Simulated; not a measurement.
Minus the highest occupied eigenvalue (eV) across the periodic table, neutral atoms in their NIST ground configurations, period by period with the f blocks last; some elements are not shown. Calculated with a radial shooting solver on a logarithmic mesh with Libxc functionals: Dirac Kohn-Sham, LDA (Slater exchange, Perdew-Wang correlation), spin-unpolarised, spherical densities, finite nucleus; open shells are shared between the two j in proportion to 2j + 1; Fermi nuclear charge, rms radius of each element as measured or else 0.836 A^(1/3) + 0.57 fm.

He 15.518
Li 2.874  Be 5.600  B 3.714  C 5.413  N 7.232  O 9.185  F 11.273  Ne 13.498
Mg 4.782  Al 2.778  Si 4.152  P 5.578  S 7.078  Cl 8.659  Ar 10.324
K 2.428  Ca 3.864  Sc 3.415  Ti 4.446  V 4.846  Cr 3.098  Mn 5.282  Fe 5.482  Co 5.673  Ni 5.859  Cu 4.858  Zn 6.219  Ga 2.694  Ge 3.983  As 5.250  Se 6.530  Br 7.837  Kr 9.179
Rb 2.363  Sr 3.641  Zr 3.684  Nb 3.147  Mo 3.853  Tc 5.259  Ru 4.511  Rh 4.586  Pd 4.141  Ag 4.714  Cd 5.955  In 2.601  Sn 3.724  Sb 4.797  Te 5.857  I 6.920  Xe 7.994
Cs 2.225  Ba 3.346  Lu 1.797  Hf 2.699  Ta 3.559  W 4.400  Re 5.232  Os 6.060  Ir 6.586  Pt 5.881  Au 6.093  Hg 7.133  Tl 2.304  Pb 3.316  Bi 4.256  Po 5.167  At 6.064  Rn 6.956
Fr 2.334  Ra 3.416  Lr 1.741  Rf 2.039  Db 2.739  Sg 3.410  Bh 4.065  Hs 4.708
La 3.128  Ce 3.099  Pr 1.287  Nd 1.765  Pm 2.140  Sm 2.430  Eu 2.647  Gd 2.585  Tb 2.894  Dy 2.936  Ho 2.932  Er 2.885  Tm 2.798  Yb 2.675
Ac 2.228  Th 3.007  Pa 2.109  U 2.297  Np 2.235  Pu 1.638  Am 2.125  Cm 1.983  Bk 3.024  Cf 3.435  Es 3.819  Fm 4.177  Md 4.306  No 4.351

Run times: 105 timed runs behind this needed 0.02 to 3.5 s of wall time each (median 0.11 s), on one thread (processor not recorded).
